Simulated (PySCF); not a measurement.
Computed shifts of a molecule C4H4N2, B3LYP/pcSseg-1 (PySCF), GIAO, gas phase, atoms alike by connectivity averaged where their shifts nearly agree, in ppm (number of nuclei): ¹³C: 168.6 (1), 165.1 (2), 129.3 (1). ¹⁵N: 346.5 (2). ¹H: 9.61 (1), 8.99 (2), 7.28 (1). References: ¹³C against TMS (σ = 181.3 ppm); ¹⁵N against NH3 (σ = 265.5 ppm); ¹H against TMS (σ = 31.68 ppm), references at their B3LYP-D3(BJ)/def2-TZVP geometries, non-relativistic. The structure is a stationary point at PBE0-D3(BJ)/def2-SVP. One conformer was computed; it need not be the lowest.

Task: Which molecule gave these data?
(A) C=C/N=C\C#N
(B) N#CCCC#N
(C) c1cnccn1
(D) c1cncnc1

Result: D, c1cncnc1
